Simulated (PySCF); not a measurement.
C₆H₄F₂.
Numbering: `[F:1][c:2]1[cH:3][cH:4][cH:5][cH:6][c:7]1[F:8]`

Probes without a nucleus sit at each ring's centroid and 1 Å off its mean plane on both sides; NICS is minus the shielding there, NICSzz its component along the normal. Level: GIAO PBE0/pcSseg-1 (PySCF, non-relativistic, gas phase) on the PBE0-D3(BJ)/def2-SVP geometry, one conformer.

Ring bond lengths (Å), with Mayer bond orders in brackets: C2–C3 1.388 (1.44), C3–C4 1.395 (1.41), C4–C5 1.393 (1.45), C5–C6 1.395 (1.41), C6–C7 1.388 (1.44), C7–C2 1.396 (1.34).

**Question.** Give the NICS values of each ring in ppm.

**Answer.** 
```csv
ring,type,NICS(0),"NICS(1), two faces","NICS(1)zz, two faces",rms pucker (Å),"centre to ring atoms, mean (Å)"
C2–C3–C4–C5–C6–C7,6-membered carbocycle; formal bonds all aromatic,-11.8,-11.6 / -11.6,-27.7 / -27.7,0.00,1.39
```

**Question.** What do they say, and how far can they be read as aromaticity?

**Answer.** 
- C2–C3–C4–C5–C6–C7: mean NICS(1)zz -27.7 ppm, shielded. The ring is flat and has no four-coordinate atom; by the NICS criterion it is aromatic.

**Question.** How equal are the bonds by HOMA? HOMA takes Krygowski's 1993 parameters.

**Answer.** 
- C2–C3–C4–C5–C6–C7: HOMA 0.99 = 1 − EN − GEO, with mean bond length 1.393 Å, EN = α(Ropt − mean)² = 0.005 and GEO = α × variance = 0.003. The geometric and the magnetic index point the same way.

**Question.** At the second NICS(1) probe listed for ring C2–C3–C4–C5–C6–C7, 1 Å off the ring, what do the in-plane components average?

**Answer.** The isotropic value is a third of the trace: (3 × -11.6 − (-27.7))/2 = -3.5 ppm.

**Question.** List the ring angles and the Hirshfeld charges of the ring atoms.

**Answer.** 
- C2–C3–C4–C5–C6–C7: C2 120.2° (+0.071 e), C3 119.7° (-0.063 e), C4 120.1° (-0.049 e), C5 120.1° (-0.049 e), C6 119.7° (-0.063 e), C7 120.3° (+0.071 e); sum 720.0° against 720° for a flat convex ring.

The PBE0/pcSseg-1 NMR shielding run behind this (12 atoms in its input) took 15 s of wall time on one thread (processor not recorded).
